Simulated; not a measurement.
The numbers below are computed, except where a source is named.
Task: The mean radii <r> (bohr) of the occupied orbitals of an atom or ion are listed with their occupations. Level of theory: scalar-relativistic Kohn-Sham, Wu-Cohen GGA, spin-unpolarised, spherical densities, finite nucleus; Fermi nuclear charge, rms radius of each element as measured or else 0.836 A^(1/3) + 0.57 fm (a radial shooting solver on a logarithmic mesh with Libxc functionals).

| orbital | occ. | <r> |
|---|---|---|
| 1s | 2 | 0.01344 |
| 2s | 2 | 0.05641 |
| 2p | 6 | 0.05269 |
| 3s | 2 | 0.1455 |
| 3p | 6 | 0.1500 |
| 3d | 10 | 0.1365 |
| 4s | 2 | 0.3148 |
| 4p | 6 | 0.3394 |
| 4d | 10 | 0.3520 |
| 4f | 14 | 0.3474 |
| 5s | 2 | 0.6529 |
| 5p | 6 | 0.7353 |
| 5d | 10 | 0.8615 |
| 6s | 2 | 1.437 |
| 6p | 6 | 1.781 |
| 7s | 2 | 3.969 |
| 5f | 4 | 1.412 |
| 6d | 1 | 3.229 |

Name the element and its charge.

Result: Z = 93, neptunium, charge 0: Np in [Rn] 5f4 6d1 7s2. The 1s radius gives Z: for a bare nucleus <r> = (2 gamma + 1)/(2Z) with gamma = sqrt(1 - (Z/c)^2), 0.01327 bohr for Z = 93, and screening makes it slightly larger (0.01344 here). The occupations add up to 93, and the charge is Z minus that.

The run behind this took 0.2 s (wall time) on one thread (processor not recorded).
